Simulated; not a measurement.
Reaction (redistribution): `[CH3][Ga]([SH])[SH]` + `CC[SiH](F)Br` → `[SH][Ga]([SH])[Br]` + `CC[SiH](C)F`

Isolated molecules relaxed with PBE0-D4/def2-TZVP; ΔE leaves out vibrations. CCSD(T)/CBS adds triple-zeta CCSD(T) − MP2 to the extrapolated MP2 energy (def2 sets, frozen cores). Functionals use def2-TZVPP. B3LYP here is the variant with VWN-RPA as its local correlation; programs differ in this. For Br, Ga outer-core shells are correlated without core-valence functions, which leaves a few kJ/mol of doubt a bond. Scalar relativity is left out up to krypton. One conformer a species, not always the lowest.

```csv
level,ΔE (kJ/mol)
B3LYP-D4,-36.3
CCSD/CBS(def2),-29.6
```

Question: What does CCSD(T)/CBS give? (Best estimate.)

Answer: The calculation gave: -28.5 kJ/mol. The listed levels differ from it by -7.8, -1.1 kJ/mol.

Largest T1 diagnostic among the species: 0.012.

In def2-TZVPP, CCSD(T) changes the Hartree–Fock value by +11.7 kJ/mol (the triples alone add +1.1 kJ/mol) and MP2 changes it by +14.4 kJ/mol. From PBE to PBE0 (25 % exact exchange), in def2-TZVPP and without D4, ΔE moves by −3.3 kJ/mol.

CCSD(T)/CBS has its own doubt, a few kJ/mol and more with outer-core shells, so smaller differences from it don't rank the levels.

Wall times of runs on species here (6 to 14 atoms): PBE0-D4/def2-TZVPP single point (4 runs), 1.3 to 6.5 s each on 2 to 4 threads; PBE0-D4/def2-TZVP vibrational analysis (2 runs), 81 s to 2.2 min each on 4 threads. They ran on various AMD EPYC and Intel Xeon processors. The hosts were shared with other jobs. The program was a development build.
